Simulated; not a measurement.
Effect of the nuclear size on neutral californium, [Rn] 5f10 7s2. Method: Dirac Kohn-Sham, exchange-only LDA, spin-unpolarised, spherical densities, finite nucleus; open shells are shared between the two j in proportion to 2j + 1; Fermi nuclear charge, rms radius 5.84 fm; computed with a radial shooting solver on a logarithmic mesh with Libxc functionals. The rms radius is varied about that value; shifts are against it.

| rms radius (fm) | total energy shift (eV) | density at nucleus (e/bohr^3) | 1s1/2 shift (meV) | 2s1/2 shift (meV) | 6s1/2 shift (meV) | 7s1/2 shift (meV) | 5f7/2 shift (meV) | 7p1/2 (empty) shift (meV) |
|---|---|---|---|---|---|---|---|---|
| 5.2066 | -134 | 1.104e+07 | -50800 | -9140 | -30.2 | -1.27 | 4.17 | 0.782 |
| 5.3001 | -114 | 1.091e+07 | -43400 | -7820 | -25.8 | -1.09 | 3.57 | 0.669 |
| 5.8435 | 0 | 1.023e+07 | 0.000 | 0.000 | 0.000 | 0.000 | 0.000 | 0.000 |
| 6.0656 | 47.9 | 9.982e+06 | 18200 | 3270 | 10.8 | 0.454 | -1.49 | -0.280 |
| 6.9713 | 249 | 9.106e+06 | 94600 | 17000 | 56.2 | 2.36 | -7.78 | -1.45 |

Slopes of the eigenvalues against <r^2> in GHz/fm^2, as finite differences over the two radii next to the reference (eigenvalue slopes, not the field-shift constants of lines): 1s1/2 1710000, 2s1/2 308000, 6s1/2 1020, 7s1/2 42.9, 5f7/2 -141, 7p1/2 (empty) -26.4.

Timing: 5 timed runs behind this took 0.24 to 0.25 s of wall time each (median 0.24 s), on one thread (processor not recorded).
